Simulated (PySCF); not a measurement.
**Calculated NMR parameters of CC#CCC(=O)O[SiH3]**

| Item | Value |
| --- | --- |
| Formula | C5H8O2Si |
| SMILES | CC#CCC(=O)O[SiH3] |
| InChI | InChI=1S/C5H8O2Si/c1-2-3-4-5(6)7-8/h4H2,1,8H3 |
| Point group of the computed structure | C1 |
| Degrees of unsaturation | 3 |
| Carbon signals | 5 |
| Proton signals | 3 |

Atoms are numbered as in `[CH3:1][C:2]#[C:3][CH2:4][C:5](=[O:6])[O:7][SiH3:8]`; H(Xn) means a hydrogen on atom n.

- structure optimised with GFN2-xTB
- PBE0/pcSseg-1 with gauge-including orbitals
- code: PySCF 2.14.0 with density-fitted response routines
- averaged over atoms made equivalent by symmetry, fast rotation or ring inversion, no solvent model, non-relativistic, single conformer

δ = σ(ref) − σ, references computed at the same level: TMS for 1H, 13C, 29Si; 17O against H2O.

| carbon | δC, type | δH (multiplicity) | HMBC from (2–3 bonds) | span of the C tensor (ppm) |
| --- | --- | --- | --- | --- |
| C1 | 4.8, CH3 | 2.02 (s) | – | 22 |
| C2 | 86.7, C | – | H(C4), H(C1) | 249 |
| C3 | 78.4, C | – | H(C4), H(C1) | 250 |
| C4 | 30.4, CH2 | 3.25 (s) | – | 36 |
| C5 | 174.7, C | – | H(Si8), H(C4) | 164 |

Other nuclei:
| atoms | nucleus | environment | δ (ppm) | σ (ppm) |
| --- | --- | --- | --- | --- |
| H(Si8) | 1H | hydrogen on a silicon bonded to O | 4.79 | 26.92 |
| Si8 | 29Si | silicon bonded to O, 3 H | -38.8 | 388.0 |
| O6 | 17O | carbonyl oxygen | 458.5 | -122.4 |
| O7 | 17O | oxygen bonded to C, Si | 187.1 | 149.0 |

1. Carbon types of the structure: 3 × C, 1 × CH2, 1 × CH3, leaving 3 H on heteroatoms.
2. δC 174.7: carbonyl carbon.
3. δC 86.7, 78.4: alkyne carbon; sp carbons lie upfield of alkene carbons because the cylindrical π system leaves one tensor component strongly shielded.
4. δC 30.4: sp3 CH2 α to a carbonyl; α to the electron-withdrawing carbonyl group.
5. δC 4.8: propargylic methyl carbon; saturated and bonded to C and H only.
6. δH 2.02: hydrogen on a propargylic methyl carbon.

Shifts are as computed. Against solution values, carbons near 30 ppm lie about +3 ppm off and those near 130 ppm about +5 ppm. Of 1211 compounds with measured shifts, 218 miss one by over three times the rms of a fit or turn the order of signals round; such compounds aren't used in these exercises. Unscaled 17O shifts of doubly bonded oxygen tend to come out too high, by tens of ppm or more. Experimental scales use liquid or dissolved standards, which lie at an offset from isolated H2O (liquid H2O: subtract about 36 ppm). No couplings were computed; multiplicities are counted from neighbouring protons, with m where these are inequivalent, close in shift, in a saturated or five-membered ring or joined by F or P, and br s for small geminal =CH2 splittings.

Timing: the PBE0/pcSseg-1 NMR shielding run behind this (16 atoms in its input) took 75 s (wall time) on one thread of Intel Xeon at 2.5 GHz, with a peak memory of 0.82 GiB. The host was shared, so the time is rough.
